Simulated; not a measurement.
Results of a calculation; reference values are marked as such.
Valence configurations of Am+ (all share [Rn]). Level of theory: scalar-relativistic Kohn-Sham, PBE, spin-unpolarised, spherical densities, point nucleus (a radial shooting solver on a logarithmic mesh with Libxc functionals). Energies are relative to 5f7 7s1; eigenvalues in eV.

| valence | E (eV) | e(5f) | e(6d) | e(7p) | e(7s) |
|---|---|---|---|---|---|
| 5f7 7s1 | 0.000 | -8.806 | - | - | -9.034 |
| 5f6.5 7s1.5 | 0.322 | -11.151 | - | - | -9.700 |
| 5f7 6d0.5 7s0.5 | 1.171 | -8.275 | -6.386 | - | -8.770 |
| 5f6 7s2 | 1.532 | -13.682 | - | - | -10.372 |
| 5f8 | 1.615 | -4.932 | - | - | - |
| 5f6.5 7s1 7p0.5 | 2.455 | -11.907 | - | -5.856 | -10.159 |
| 5f7 7p1 | 4.003 | -10.296 | - | -5.900 | - |
| 5f6 7s1 7p1 | 6.135 | -15.168 | - | -6.570 | -11.241 |
| 5f5 6d2 7s1 | 9.107 | -16.073 | -8.969 | - | -10.342 |
| 5f5 7s1 7p2 | 17.537 | -22.024 | - | -7.842 | -13.281 |

NIST lists [Rn] 5f7 7s1 as the ground configuration; this level of theory agrees among the configurations tried. The energies are those of spherical spin-averaged densities, not of single terms.

Time and hardware: 10 timed runs behind this took 0.22 to 0.24 s of wall time each (median 0.23 s), on one thread (processor not recorded).
